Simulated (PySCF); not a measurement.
Compounds:

A. SMILES NCc1ccc(F)nc1
B. SMILES CNC(=O)CC(F)F
C. SMILES C[SiH2][Si@H](F)c1ccncc1
D. `c1ccc2c(c1)CPC2`
E. `F[C@@]1(OC)Cc2ccccc21`

Spectrum 1. 13C{1H} NMR (computed): δ 150.6 (C), 147.9 (C), 136.1 (CH), 132.1 (CH), 128.8 (CH), 127.4 (CH), 118.9 (C), 54.7 (CH3), 49.5 (CH2).

Spectrum 2. 13C{1H} NMR (computed): δ 149.6 (C), 131.4 (CH), 131.0 (CH), 33.3 (CH2).

Spectrum 3. 13C{1H} NMR (computed): δ 165.6 (C), 122.0 (CH), 48.4 (CH2), 26.7 (CH3).

Spectrum 4. 13C{1H} NMR (computed): δ 155.2 (CH), 150.1 (C), 131.6 (CH), -10.9 (CH3).

Spectrum 5. 13C{1H} NMR (computed): δ 173.0 (C), 153.1 (CH), 145.5 (CH), 144.9 (C), 114.8 (CH), 50.3 (CH2).

[PySCF: GFN2-xTB structure; NMR shieldings at PBE0/pcSseg-1/GIAO; a single conformation; no solvent; relativity neglected; fast rotation and ring inversion assumed for equivalent nuclei]

Chemical shifts δ = σref − σ; 13C against TMS, all at this level. Splittings of carbon signals by F and P are missing where no couplings were computed. Acid and N–H amide carbonyl carbons lie up to 10 ppm further downfield in solution (hydrogen bonding). Shifts are as computed. Against solution values, carbons near 30 ppm lie about +3 ppm off and those near 130 ppm about +5 ppm. Of 1211 compounds with measured shifts, 218 miss one by over three times the rms of a fit or turn the order of signals round; such compounds aren't used in these exercises.

Question: Which spectrum belongs to which compound?

Answer: 1–E, 2–D, 3–B, 4–C, 5–A.

- Spectrum 1 (E): 9 13C signals; δC 136.1 is an aromatic CH; δC 132.1 is an aromatic CH.
- Spectrum 2 (D): 4 13C signals; δC 131.4 is an aromatic CH; δC 131.0 is an aromatic CH.
- Spectrum 3 (B): 4 13C signals; δC 165.6 is an amide carbonyl carbon; δC 122.0 is an sp3 CH bonded to 2 F.
- Spectrum 4 (C): 4 13C signals; δC 155.2 is an aromatic CH next to a ring nitrogen; δC 131.6 is an aromatic CH.
- Spectrum 5 (A): 6 13C signals; δC 173.0 is an aromatic carbon bearing fluorine; δC 153.1 is an aromatic CH next to a ring nitrogen.

Cost: 5 timed runs behind this (PBE0/pcSseg-1 NMR shielding; inputs of 15 to 20 atoms) took 31 s to 2.8 min of wall time each (median 62 s), on one thread of Arm Neoverse N1 or Intel Xeon at 2.7 GHz (where recorded). Some hosts were shared with other jobs, which can slow a run.
